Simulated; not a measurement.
Reactions of C2H4FNO (`OC=NCF`).

Program: an electronic-structure code. Geometries: PBE0-D4/def2-TZVP. ΔE: electronic, gas phase. CBS: MP2 limit from def2 TZ/QZ plus the TZ coupled-cluster correction, frozen cores. This one scheme is used for every species, atoms too. Double bonds are as drawn, so ΔE can hold a change between cis and trans. DFT in def2-TZVPP. B3LYP here is the variant with VWN-RPA as its local correlation; programs differ in this. Open shells (•) are unrestricted, without spin–orbit coupling. Spin–orbit coupling would lower the free atoms: a little for C, F, O. One conformer a species, not always the lowest.

```tsv
reaction	B2PLYP (eV)	r2SCAN-D4 (eV)	B3LYP-D4 (eV)	HF/CBS(def2) (eV)	CCSD(T)/CBS(def2) (eV)
`O/C=N/CF` + H₂ → `C=NCF` + H₂O	-0.29	-0.16	-0.24	-0.40	-0.38
`O/C=N/CF` → `[CH]F` + `N=CO`	3.82	4.06	3.83	3.38	3.79
`O/C=N/CF` + `[NH2][AlH2]` → `FC[NH][AlH2]` + `N=CO`	0.04	0.06	0.04	0.04	0.03
`O/C=N/CF` + `OC(O)F` → `OC(O)(F)CF` + `N=CO`	-0.20	-0.24	-0.20	-0.22	-0.27
`O/C=N/CF` → `N=COCF`	0.45	0.46	0.46	0.41	0.44
`O/C=N/CF` + `[AlH3]` → `O/C=N/[CH2][AlH2]` + H–F	-0.43	-0.42	-0.41	-0.17	-0.56
`O/C=N/CF` → `N/C(F)=C\O`	0.45	0.41	0.41	0.57	0.39
`O/C=N/CF` + H₂ → `C/N=C/O` + H–F	-0.80	-0.70	-0.74	-0.81	-0.88
`O/C=N/CF` → `O=CNCF`	-0.50	-0.49	-0.50	-0.52	-0.45
`O/C=N/CF` → 2 C• + F• + 4 H• + N• + O•	36.90	37.31	37.29	25.07	37.15
```

Largest T1 diagnostic: 0.018, for `[CH]F`.

Wall times of runs on species here (2 to 11 atoms): PBE0-D4/def2-TZVPP single point (17 runs), 0.05 to 3.3 s each; PBE0-D4/def2-TZVP vibrational analysis (16 runs), 0.15 s to 2.5 min each. They ran on 2 to 4 threads of various AMD EPYC, Arm Neoverse and Intel Xeon processors (where recorded). Some hosts were shared with other jobs. The program was a development build.
